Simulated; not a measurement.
Neutral fluorine, 9 electrons, occupied as [He] 2s2 2p5 (the NIST ground configuration). All-electron calculation, non-relativistic Kohn-Sham, PBEsol, spin-polarised, spherical densities, point nucleus; open shells are filled with parallel spins first. Program: a radial shooting solver on a logarithmic mesh with Libxc functionals.

Normalised radial functions P(r) = r R(r), r in bohr:

| r | 2p down |
|---|---|
| 0.01604 | 0.0050 |
| 0.0199 | 0.0076 |
| 0.0245 | 0.0113 |
| 0.03041 | 0.0169 |
| 0.03744 | 0.0249 |
| 0.04647 | 0.0369 |
| 0.05721 | 0.0534 |
| 0.07101 | 0.0776 |
| 0.08743 | 0.1098 |
| 0.1085 | 0.1550 |
| 0.1336 | 0.2124 |
| 0.1658 | 0.2883 |
| 0.2041 | 0.3775 |
| 0.2534 | 0.4847 |
| 0.3119 | 0.5964 |
| 0.3871 | 0.7114 |
| 0.4767 | 0.8077 |
| 0.5869 | 0.8738 |
| 0.7284 | 0.8955 |
| 0.8968 | 0.8639 |
| 1.113 | 0.7797 |
| 1.37 | 0.6612 |
| 1.701 | 0.5174 |
| 2.094 | 0.3775 |
| 2.599 | 0.2479 |
| 3.2 | 0.1491 |
| 3.971 | 0.0771 |

2p down: eigenvalue -10.167 eV, 0 radial nodes, <r> = 1.13 bohr, 90 % of the charge inside 2.00 bohr.

Run time: the run behind this took 0.08 s of wall time on one thread (processor not recorded).
